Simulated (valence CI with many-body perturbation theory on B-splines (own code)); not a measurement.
# Energy levels of Ac56+

Method: configuration interaction combined with many-body perturbation theory (CI+MBPT): five valence electrons over a frozen Dirac-Fock core [Ar] 3d10, radial functions for each j: 11 s, 11 p, 10 d, 8 f, 5 g, 2 h, with the one-electron correlation potential Σ1 (screened to all orders), the two-electron term Σ2, the three-electron term Σ3, Breit, model QED; selected single and double excitations, second order for the rest, scaled by the run's own slope (own B-spline code, finite nucleus).

The last digits are not significant, and no measured levels were compared; by estimate large intervals hold to a few tenths of a per cent, small ones and those within an open d or f shell to about a per cent. Among the levels kept, up to 2100 cm⁻¹ of a level comes from second order outside the variational space, and about a tenth of that is noise between levels of different J, which matters for small intervals.

Levels 1 to 45 of 174, with energies above the lowest level, (4s^2 4p1/2^2 4p3/2) J=3/2. "Leading %" is the weight of the configuration and term that name the level; weights of strongly mixed levels are sums over their largest components and can fall short. In the jj column 3d3/2^4 stands for four electrons in 3d with j = 3/2. Lifetimes count E1, E2, E3, M1 and M2 decay at the calculated energies, and are blank where another channel may lead or the interval is too uncertain; long ones can be off by a factor of two.

| No. | Configuration | Term | J | E (eV) | Leading % | g | Second component | Lifetime | Leading jj |
| --- | --- | --- | --- | --- | --- | --- | --- | --- | --- |
| 1 | 4s2.4p3 | 2P° | 3/2 | 0.00 | 48 | 1.342 | 27 % 4s2.4p3 2D° |  | 4s^2 4p1/2^2 4p3/2 (100 %) |
| 2 | 4s2.4p2.4d | 2D | 3/2 | 208.81 | 41 | 0.784 | 33 % 4s2.4p2.4d 4F | 26.2 ps | 4s^2 4p1/2^2 4d3/2 (99 %) |
| 3 | 4s2.4p3 | 4S° | 3/2 | 249.95 | 55 | 1.458 | 44 % 4s2.4p3 2D° | 6.71 ns | 4s^2 4p1/2 4p3/2^2 (99 %) |
| 4 | 4s2.4p3 | 2D° | 5/2 | 256.91 | 99 | 1.192 |  | 24.2 ns | 4s^2 4p1/2 4p3/2^2 (99 %) |
| 5 | 4s2.4p3 | 2P° | 1/2 | 265.93 | 99 | 0.654 |  | 10.8 ns | 4s^2 4p1/2 4p3/2^2 (99 %) |
| 6 | 4s2.4p2.4d | 2D | 5/2 | 271.60 | 34 | 1.199 | 20 % 4s2.4p2.4d 4D | 1.78 ps | 4s^2 4p1/2^2 4d5/2 (98 %) |
| 7 | 4s.4p4 | 4P | 5/2 | 389.94 | 68 | 1.465 | 28 % 4s.4p4 2D | 1.79 ps | 4s 4p1/2^2 4p3/2^2 (96 %) |
| 8 | 4s.4p4 | 2S | 1/2 | 409.85 | 60 | 2.048 | 25 % 4s.4p4 4P | 808 fs | 4s 4p1/2^2 4p3/2^2 (94 %) |
| 9 | 4s.4p4 | 2P | 3/2 | 411.82 | 44 | 1.177 | 32 % 4s.4p4 2D | 430 fs | 4s 4p1/2^2 4p3/2^2 (90 %) |
| 10 | 4s2.4p2.4d | 4F | 5/2 | 457.40 | 46 | 0.959 | 45 % 4s2.4p2.4d 2F | 40.0 ps | 4s^2 4p1/2 4p3/2 4d3/2 (99 %) |
| 11 | 4s2.4p2.4d | 4F | 3/2 | 458.43 | 39 | 0.899 | 27 % 4s2.4p2.4d 4D | 3.76 ps | 4s^2 4p1/2 4p3/2 4d3/2 (98 %) |
| 12 | 4s2.4p2.4d | 4D | 1/2 | 458.51 | 80 | 0.190 | 15 % 4s2.4p2.4d 2P | 38.5 ps | 4s^2 4p1/2 4p3/2 4d3/2 (99 %) |
| 13 | 4s2.4p2.4d | 2G | 7/2 | 464.69 | 53 | 1.023 | 25 % 4s2.4p2.4d 2F | 244 ps | 4s^2 4p1/2 4p3/2 4d3/2 (98 %) |
| 14 | 4s2.4p2.4d | 2D | 5/2 | 483.89 | 37 | 1.159 | 24 % 4s2.4p2.4d 2F | 187 fs | 4s^2 4p1/2 4p3/2 4d3/2 (95 %) |
| 15 | 4s2.4p2.4d | 2D | 3/2 | 486.47 | 35 | 1.194 | 26 % 4s2.4p2.4d 2P | 136 fs | 4s^2 4p1/2 4p3/2 4d3/2 (91 %) |
| 16 | 4s2.4p2.4d | 2P | 1/2 | 487.59 | 38 | 1.695 | 34 % 4s2.4p2.4d 4P | 169 fs | 4s^2 4p1/2 4p3/2 4d3/2 (95 %) |
| 17 | 4s2.4p2.4f | 2F° | 5/2 | 501.32 | 40 | 0.847 | 30 % 4s2.4p2.4f 4G° | 2.15 ps | 4s^2 4p1/2^2 4f5/2 (98 %) |
| 18 | 4s2.4p2.4d | 4D | 7/2 | 510.68 | 48 | 1.307 | 36 % 4s2.4p2.4d 4F | 573 ps | 4s^2 4p1/2 4p3/2 4d5/2 (100 %) |
| 19 | 4s2.4p3 | 2P° | 3/2 | 517.15 | 51 | 1.312 | 28 % 4s2.4p3 2D° | 2.00 ns | 4s^2 4p3/2^3 (99 %) |
| 20 | 4s2.4p2.4d | 2G | 9/2 | 518.67 | 63 | 1.184 | 36 % 4s2.4p2.4d 4F | 147 ns | 4s^2 4p1/2 4p3/2 4d5/2 (99 %) |
| 21 | 4s2.4p2.4d | 2P | 3/2 | 519.19 | 46 | 1.343 | 24 % 4s2.4p2.4d 4P | 2.44 ps | 4s^2 4p1/2 4p3/2 4d5/2 (97 %) |
| 22 | 4s2.4p2.4f | 2F° | 7/2 | 520.21 | 35 | 1.138 | 17 % 4s2.4p2.4f 4F° | 3.20 ps | 4s^2 4p1/2^2 4f7/2 (98 %) |
| 23 | 4s2.4p2.4d | 2F | 5/2 | 521.78 | 36 | 1.118 | 27 % 4s2.4p2.4d 2D | 2.50 ps | 4s^2 4p1/2 4p3/2 4d5/2 (97 %) |
| 24 | 4s2.4p2.4d | 4P | 5/2 | 535.26 | 38 | 1.281 | 38 % 4s2.4p2.4d 2D | 641 fs | 4s^2 4p1/2 4p3/2 4d5/2 (96 %) |
| 25 | 4s2.4p2.4d | 2F | 7/2 | 536.66 | 63 | 1.129 | 17 % 4s2.4p2.4d 4F | 887 fs | 4s^2 4p1/2 4p3/2 4d5/2 (97 %) |
| 26 | 4s2.4p2.4d | 2D | 3/2 | 540.04 | 60 | 0.934 | 21 % 4s2.4p2.4d 2P | 1.30 ps | 4s^2 4p1/2 4p3/2 4d5/2 (98 %) |
| 27 | 4s2.4p2.4d | 2P | 1/2 | 541.98 | 56 | 1.213 | 37 % 4s2.4p2.4d 2S | 1.01 ps | 4s^2 4p1/2 4p3/2 4d5/2 (97 %) |
| 28 | 4s.4p3.4d | 4D° | 5/2 | 595.60 | 29 | 1.258 | 18 % 4s.4p3.4d 6D° | 12.4 ps | 4s 4p1/2^2 4p3/2 4d3/2 (97 %) |
| 29 | 4s.4p3.4d | 4D° | 3/2 | 596.45 | 28 | 1.272 | 22 % 4s.4p3.4d 6D° | 6.00 ps | 4s 4p1/2^2 4p3/2 4d3/2 (97 %) |
| 30 | 4s.4p3.4d | 4P° | 1/2 | 596.77 | 47 | 2.363 | 28 % 4s.4p3.4d 6D° | 14.8 ps | 4s 4p1/2^2 4p3/2 4d3/2 (98 %) |
| 31 | 4s.4p3.4d | 4F° | 7/2 | 602.57 | 23 | 1.246 | 17 % 4s.4p3.4d 2F° | 12.0 ps | 4s 4p1/2^2 4p3/2 4d3/2 (94 %) |
| 32 | 4s.4p3.4d | 2D° | 3/2 | 614.45 | 31 | 1.002 | 13 % 4s.4p3.4d 4F° | 787 fs | 4s 4p1/2^2 4p3/2 4d3/2 (90 %) |
| 33 | 4s.4p3.4d | 2F° | 5/2 | 622.59 | 34 | 0.921 | 22 % 4s.4p3.4d 4G° | 372 fs | 4s 4p1/2^2 4p3/2 4d3/2 (94 %) |
| 34 | 4s.4p3.4d | 4D° | 1/2 | 622.70 | 46 | 0.545 | 28 % 4s.4p3.4d 2P° | 472 fs | 4s 4p1/2^2 4p3/2 4d3/2 (95 %) |
| 35 | 4s.4p4 | 4P | 3/2 | 646.59 | 77 | 1.552 | 15 % 4s.4p4 2D | 559 fs | 4s 4p1/2 4p3/2^3 (94 %) |
| 36 | 4s.4p3.4d | 4F° | 9/2 | 647.62 | 49 | 1.344 | 28 % 4s.4p3.4d 6D° | 22.7 ps | 4s 4p1/2^2 4p3/2 4d5/2 (98 %) |
| 37 | 4s.4p4 | 2D | 5/2 | 657.98 | 67 | 1.306 | 27 % 4s.4p4 4P | 545 fs | 4s 4p1/2 4p3/2^3 (94 %) |
| 38 | 4s.4p3.4d | 4D° | 5/2 | 659.79 | 30 | 1.376 | 20 % 4s.4p3.4d 4P° | 1.26 ps | 4s 4p1/2^2 4p3/2 4d5/2 (97 %) |
| 39 | 4s.4p3.4d | 2F° | 7/2 | 666.68 | 32 | 1.252 | 17 % 4s.4p3.4d 4D° | 1.29 ps | 4s 4p1/2^2 4p3/2 4d5/2 (92 %) |
| 40 | 4s.4p3.4d | 2D° | 3/2 | 667.64 | 35 | 1.127 | 18 % 4s.4p3.4d 4D° | 1.58 ps | 4s 4p1/2^2 4p3/2 4d5/2 (92 %) |
| 41 | 4s2.4p.4d2 | 4G° | 5/2 | 671.63 | 50 | 0.757 | 34 % 4s2.4p.4d2 2F° | 479 fs | 4s^2 4p1/2 4d3/2^2 (95 %) |
| 42 | 4s.4p4 | 2P | 1/2 | 671.92 | 59 | 1.360 | 33 % 4s.4p4 4P | 243 fs | 4s 4p1/2 4p3/2^3 (92 %) |
| 43 | 4s.4p4 | 2P | 3/2 | 673.25 | 44 | 1.080 | 43 % 4s.4p4 2D | 247 fs | 4s 4p1/2 4p3/2^3 (91 %) |
| 44 | 4s.4p3.4d | 4D° | 7/2 | 675.64 | 30 | 1.201 | 26 % 4s.4p3.4d 2F° | 489 fs | 4s 4p1/2^2 4p3/2 4d5/2 (93 %) |
| 45 | 4s.4p3.4d | 2P° | 1/2 | 681.67 | 48 | 0.674 | 33 % 4s.4p3.4d 4D° | 1.26 ps | 4s 4p1/2^2 4p3/2 4d5/2 (96 %) |

The ionisation energy to 4s2.4p2 3P_0 of the next ion comes out as 3481.6 eV (NIST: 3479 ± 5 eV (theoretical)). All 174 levels together are meant to be complete up to 970.30 eV.

Run time: the run behind this took 9.5 min of wall time on one thread of Arm Neoverse N1. The host was shared, so the time is rough.
